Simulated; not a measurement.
Values are calculated unless marked as measured or tabulated.
Exchange energies: the exact (Fock) value of the Kohn-Sham orbitals and density-functional approximations, in hartree. Species: In3+ [Kr] 4d10; Ce4+ [Xe]; No [Rn] 5f14 7s2; Be3+ 1s1. Code: a radial shooting solver on a logarithmic mesh with Libxc functionals. Model: non-relativistic Kohn-Sham, exchange-only B88, spin-polarised, spherical densities, point nucleus. Every spin shell is full or empty, so the densities are truly spherical. Functionals are evaluated on that one density, not self-consistently.

| functional | In3+ | Ce4+ | No | Be3+ |
|---|---|---|---|---|
| exact | -153.122 | -198.553 | -511.660 | -1.24519 |
| LDA | -145.56 | -189.43 | -494.49 | -1.0686 |
| B88 | -153.11 | -198.61 | -512.15 | -1.2354 |
| PBE | -152.41 | -197.72 | -510.20 | -1.2204 |
| revPBE | -152.64 | -197.97 | -510.55 | -1.2386 |
| RPBE | -152.73 | -198.06 | -510.69 | -1.2413 |
| PW86 | -152.78 | -198.05 | -509.49 | -1.2421 |
| OPTX | -154.97 | -201.29 | -523.03 | -1.2385 |
| SOGGA | -149.56 | -194.24 | -503.54 | -1.1645 |
| G96 | -153.61 | -199.30 | -514.32 | -1.2410 |
| TPSS | -152.66 | -197.88 | -509.39 | -1.2458 |
| revTPSS | -151.69 | -196.70 | -507.34 | -1.2457 |
| MS2 | -152.20 | -197.32 | -508.39 | -1.2460 |

Run times: 4 timed runs behind this needed 0.04 to 0.29 s of wall time each, on one thread (processor not recorded).
